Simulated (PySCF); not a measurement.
## SMILES CC1=C(Br)C=CC1, C6H7Br

Cartesian coordinates in Å; atom numbers follow the order of the lines, from 1:
```xyz
14

C     1.967    0.111   -0.129
C     0.488    0.095   -0.003
C    -0.333    1.038    0.491
Br    0.186    2.717    1.193
C    -1.716    0.613    0.427
C    -1.754   -0.609   -0.115
C    -0.366   -1.058   -0.442
H     2.263    0.002   -1.172
H     2.374    1.044    0.254
H     2.406   -0.717    0.429
H    -2.540    1.212    0.769
H    -2.624   -1.210   -0.303
H    -0.249   -1.260   -1.509
H    -0.104   -1.977    0.088
```

Computed, not measured: PySCF, GIAO PBE/pcSseg-1 magnetisability, rotational g tensor and spin-rotation constants, non-relativistic, gas phase. Geometry: GFN2-xTB.

The calculation is non-relativistic, which matters for the atoms heavier than Zn.

(1) Give the nuclear spin-rotation constants along the inertial axes (H = +C I·J) beside the isotropic shieldings.

(2) How do the rotational constants and the g tensor change when H8, H9, H10, H11, H12, H13, H14 are replaced by deuterium?

Results:

(1) Rotational constants 3.3374, 1.2178, 0.9022 GHz. A star marks the isotopologue with that one atom substituted, in its own axes.
| atom | isotope | Caa (kHz) | Cbb (kHz) | Ccc (kHz) | mean (kHz) | σ (ppm) |
| --- | --- | --- | --- | --- | --- | --- |
| Br4 | 79Br | 1.710 | 2.956 | 1.517 | 2.061 | 2114.4 |
| H8 | 1H | -0.298 | -0.092 | -0.019 | -0.136 | 29.6 |
| H9 | 1H | 0.102 | -0.110 | -0.102 | -0.037 | 28.9 |
| H10 | 1H | -0.296 | -0.092 | -0.019 | -0.136 | 29.6 |
| H11 | 1H | -0.216 | 0.088 | -0.105 | -0.077 | 25.2 |
| H12 | 1H | 0.030 | 0.000 | -0.105 | -0.025 | 25.2 |
| H13 | 1H | -0.185 | -0.116 | -0.021 | -0.108 | 28.6 |
| H14 | 1H | -0.184 | -0.116 | -0.022 | -0.107 | 28.6 |
| C1 | 13C* | 0.542 | 0.168 | 0.126 | 0.278 | 164.7 |
| C2 | 13C* | 1.417 | 0.550 | 0.147 | 0.705 | 34.6 |
| C3 | 13C* | 1.447 | 0.394 | 0.216 | 0.686 | 44.1 |
| C5 | 13C* | 1.099 | 0.595 | 0.173 | 0.622 | 40.6 |
| C6 | 13C* | 1.234 | 0.559 | 0.131 | 0.641 | 47.5 |
| C7 | 13C* | 0.700 | 0.235 | 0.165 | 0.367 | 133.0 |

For the geometry as given, no vibrational averaging.

(2) Constants 2.7191, 1.1166, 0.8073 GHz; g -0.0289, -0.0109, 0.0040, against -0.0353, -0.0117, 0.0046 before.

Time and hardware: the PySCF run behind this (14 atoms in its input) took 34 s of wall time on one thread of Arm Neoverse V2, with a peak memory of 0.74 GiB. The host was shared, so the time is rough.
